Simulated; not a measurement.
Correlation energies from several functionals, in hartree. Species: K4+ [Ne] 3s2 3p3; Ca16+ [He] 2s2; Be2+ [He]; Ga3+ [Ar] 3d10. All-electron calculation, non-relativistic Kohn-Sham, PBE, spin-polarised, spherical densities, point nucleus. Program: a radial shooting solver on a logarithmic mesh with Libxc functionals. Every spin shell is full or empty, so the densities are truly spherical. Functionals are evaluated on that one density, not self-consistently.

| functional | K4+ | Ca16+ | Be2+ | Ga3+ |
|---|---|---|---|---|
| PW92 | -1.2617 | -0.41414 | -0.15007 | -2.6247 |
| VWN5 | -1.2682 | -0.41596 | -0.15086 | -2.6373 |
| PZ | -1.2547 | -0.41413 | -0.14934 | -2.6205 |
| Wigner | -0.71596 | -0.21819 | -0.10421 | -1.5079 |
| PBEsol | -0.67496 | -0.13753 | -0.058148 | -1.5834 |
| P86 | -0.65935 | -0.20923 | -0.048037 | -1.5686 |
| PW91 | -0.63821 | -0.13826 | -0.053036 | -1.5068 |
| revTPSS | -0.59263 | -0.11519 | -0.049116 | -1.4081 |
| Tao-Mo | -0.52768 | -0.087905 | -0.031628 | -1.3236 |

Timing: 4 timed runs behind this took 0.11 to 0.23 s of wall time each, on one thread (processor not recorded).
